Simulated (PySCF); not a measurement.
The PySCF input:
```python
from pyscf import gto, scf, mp

mol = gto.M(
    atom='''
C    -0.082037    0.604932    0.114824
O     0.060677   -0.683665   -0.174940
H    -1.181986    0.862145    0.113912
H     0.624829   -1.229700    0.412463
H     0.439107    0.991989    0.997121
H     0.124851    1.215294   -0.812918
''',
    basis='aug-pcseg-1',
    charge=1,
    spin=1,
    verbose=5,
)

mf = scf.UHF(mol)
mf.kernel()

pt = mp.MP2(mf, frozen=2)
pt.kernel()
print('E(MP2) = %.10f' % pt.e_tot)
```

### Question
What is the computed SCF-reference Mulliken (on the basis functions themselves) charges in atom order (MP2/aug-pcseg-1 in PySCF)?

### Answer
C1 -0.16, O2 -0.57, H3 0.42, H4 0.47, H5 0.41, H6 0.42

### Question
Predict the nuclear repulsion energy from MP2/aug-pcseg-1.

### Answer
41.3192 Eh

### Question
Estimate the number of basis functions that MP2/aug-pcseg-1 returns for this input.

### Answer
82

### Question
Give the SCF-reference HOMO energy at the level MP2/aug-pcseg-1.

### Answer
-21.46 eV

### Question
What is the computed SCF-reference <S^2> (MP2/aug-pcseg-1)?

### Answer
0.769

### Question
Predict the MP2 correlation energy from MP2/aug-pcseg-1.

### Answer
-0.3106 Eh

These values belong to the state on which the SCF converged, which isn't shown to be the lowest.
